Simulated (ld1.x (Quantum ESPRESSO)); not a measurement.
# Configuration tests for As (TM)

| Property | Result |
| --- | --- |
| Element | As |
| Generator | ld1.x (Quantum ESPRESSO) 7.5 |
| Type | norm-conserving Troullier–Martins (Kleinman–Bylander form) |
| Functional | PBE |
| Relativity | scalar-relativistic |
| Frozen core | [Ne] |
| Valence charge | 23 |
| Reference configuration | 3s2 3p6 3d10 4s2 4p1 (charge +2) |
| Partial waves | 3p (bound): rc 0.90 bohr; 3d (bound): rc 0.90 bohr; 3s (bound): rc 0.70 bohr |
| Local potential | the s channel |
| Core correction | Bessel-smoothed model core, default radius (core density twice the valence density) |

Occupied shells without a wave of their own: 4p, 4s. They enter only through the test configuration that unscreens the potential, and ld1.x also counts them in the model core charge.

Energies are relative to the spin-unpolarised reference configuration 3s2 3p6 3d10 4s2 4p1; without spin polarisation the order of configurations can differ from experiment. Not all tests gave a result: 2 of 7 tests not solved or not reliable. Left out of the table: 3s2 3p6 3d10 4s2 4p3 (solver errors, printed error -290 meV); 3s2 3p6 3d10 4s1 4p0 (solver errors, printed error -1.6 eV). The frozen-core shift is the all-electron ΔE with the core orbitals held at their reference shape minus the fully relaxed ΔE.

ld1.x takes every shell without a wave as core, so the model core holds the 4p, 4s electrons as well and exchange and correlation see them twice. This cancels in the reference configuration, but the file is broken for other ones, and its errors say nothing about a proper core correction.

| valence configuration | charge | ΔE all-electron (eV) | error AE − PS (meV) | frozen-core shift (meV) |
| --- | --- | --- | --- | --- |
| 3s2 3p6 3d10 4s2 4p2 | +1 | -17.918 | -29 | n/a |
| 3s2 3p6 3d10 4s2 4p0 | +3 | 27.703 | -356 | +2.2 |
| 3s2 3p6 3d10 4s1 4p3 | +1 | -7.811 | -386 | -0.9 |
| 3s2 3p5 3d10 4s2 4p3 | +1 | 117.341 | -86 | n/a |
| 3s2 3p6 3d10 4s0 4p5 | 0 | -8.011 | -1038 | -1.1 |

Levels in the configuration 3s2 3p5 3d10 4s2 4p3:

```csv
level,all-electron (eV),pseudo (eV)
3s,-212.638,-212.362
3p,-155.786,-155.485
3d,-62.052,-61.782
4s,-26.218,-26.356
4p,-15.245,-14.972
```

A variational frozen-core shift is positive and of second order in the change. This column holds negative values, so the frozen-core run of ld1.x carries numerical noise or an error of first order here, and the column gives no more than the rough size of the effect.

The potential misses its own reference levels by up to 0.5 eV.

The calculation behind this took 2.2 s on one thread (processor not recorded).
